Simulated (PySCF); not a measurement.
How methods differ on the excitation energy of Po⁺

Po⁺ [Xe] 4f14 5d10 6s2 6p3 (4S) → Po⁺ [Xe] 4f14 5d10 6s1 6p4 (4P), as a difference of total energies. Computed with PySCF 2.14 in aug-cc-pVTZ-DK3, with scalar relativity by spin-free X2C-1e. Correlated levels: valence: [Xe] 4f14 5d10 frozen. The calculations carry no spin-orbit coupling.

| method | excitation energy (eV) |
| --- | --- |
| UHF | 11.460 |
| LDA | 12.081 |
| PBE | 11.935 |
| PBE0 | 11.873 |
| r2SCAN | 11.850 |
| TPSS | 11.844 |
| B3LYP | 11.909 |
| MP2 (valence) | 11.321 |
| SCS-MP2 (valence) | 11.289 |

Task: How much does correlation contribute at MP2 (valence)?

Result: 11.321 − (11.460) = -0.139 eV, measured against UHF.

Spin-orbit coupling is strong in these open shells (close to jj coupling). The scalar numbers leave it out and a first-order estimate fails, so it can dominate the gap to the real levels.
